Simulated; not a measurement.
Values are calculated unless marked as measured or tabulated.
All-electron atom: Se in [Ar] 3d10 4p4 5s2 (not the ground configuration).

Code: a radial shooting solver on a logarithmic mesh with Libxc functionals. Model: scalar-relativistic Kohn-Sham, r2SCAN, spin-unpolarised, spherical densities, finite nucleus; meta-GGA in the generalised Kohn-Sham scheme; Fermi nuclear charge, rms radius 4.14 fm.

Energy parts (Ry):
part                        energy
total                  -4857.56986
kinetic                 4956.90745
electron-nucleus      -11679.76149
Hartree                 2040.48734
exchange-correlation    -175.20316

Orbitals (lengths in bohr, moments of r in powers of bohr):
| orbital | occ. | eigenvalue (Ry) | <1/r> | <r^4> |
|---|---|---|---|---|
| 1s | 2 | -922.6307 | 34.56 | 0.00001768 |
| 2s | 2 | -120.1529 | 7.649 | 0.003540 |
| 2p | 6 | -105.6543 | 7.475 | 0.002584 |
| 3s | 2 | -17.15783 | 2.493 | 0.2264 |
| 3p | 6 | -12.56489 | 2.338 | 0.2792 |
| 3d | 10 | -5.01198 | 2.038 | 0.5252 |
| 4p | 4 | -1.12816 | 0.6516 | 36.12 |
| 5s | 2 | -0.23356 | 0.2538 | 1211 |

The highest occupied level is 5s at -3.178 eV. The density falls to 0.001 e/bohr^3 at r = 5.63 bohr. Summed over all electrons, <r^2> = 83.45 bohr^2, which gives a Langevin (diamagnetic) susceptibility term of -66.1 x 10^-6 cm^3/mol. The electron density at the nucleus is 4.02e+04 e/bohr^3 (large components only).

The run behind this took 0.12 s of wall time on one thread (processor not recorded).
